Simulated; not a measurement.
Reactions of C3H9In, SMILES `C[CH](C)[InH2]`.

Gas-phase electronic energies from the program, PBE0-D4/def2-TZVP geometries. CCSD(T)/CBS adds triple-zeta CCSD(T) − MP2 to the extrapolated MP2 energy (def2 sets, frozen cores). This one scheme is used for every species. Functionals use def2-TZVPP. B3LYP here is the variant with VWN-RPA as its local correlation; programs differ in this. def2 core potentials past Kr. For Br, Ga, In, Sb outer-core shells are correlated without core-valence functions, which leaves a few kJ/mol of doubt a bond. Scalar relativity is left out up to krypton. Each species was taken in one conformer, which may not be the lowest.

| reaction | CCSD(T)/CBS(def2) (kJ/mol) |
| --- | --- |
| `C[CH](C)[InH2]` + `[OH][Sb]([F])[F]` → `C[O][Sb]([F])[F]` + `C[CH2][InH2]` | ? |
| `C[CH](C)[InH2]` + `[OH][Ga]([F])[SH]` → `C[O][Ga]([F])[SH]` + `C[CH2][InH2]` | 57 |
| `C[CH](C)[InH2]` + HBr → `CC(C)Br` + `[InH3]` | ? |
| `C[CH](C)[InH2]` + `CCSC=O` → `O=[CH][InH2]` + `CCSC(C)C` | 56 |
| `C[CH](C)[InH2]` + H₂O → `[OH][InH2]` + propane | -78 |
| `C[CH](C)[InH2]` + `OBN([SiH3])[SiH3]` → `[SiH3][N]([SiH3])[InH2]` + `CC(C)BO` | 31 |

Fill in the missing values. (An estimate is asked.)

The calculation gave: `C[CH](C)[InH2]` + `[OH][Sb]([F])[F]` → `C[O][Sb]([F])[F]` + `C[CH2][InH2]`: +48.6 kJ/mol; `C[CH](C)[InH2]` + HBr → `CC(C)Br` + `[InH3]`: +4.0 kJ/mol.

Largest T1 diagnostic: 0.017, for `O=[CH][InH2]`.

Wall-clock times of runs on species here: PBE0-D4/def2-TZVP vibrational analysis (15 runs), 0.8 s to 10 min each. They ran on 2 to 4 threads of various AMD EPYC and Arm Neoverse processors (where recorded), plus one NVIDIA H100 GPU for one of the runs. Some shared hosts and GPUs; development build.
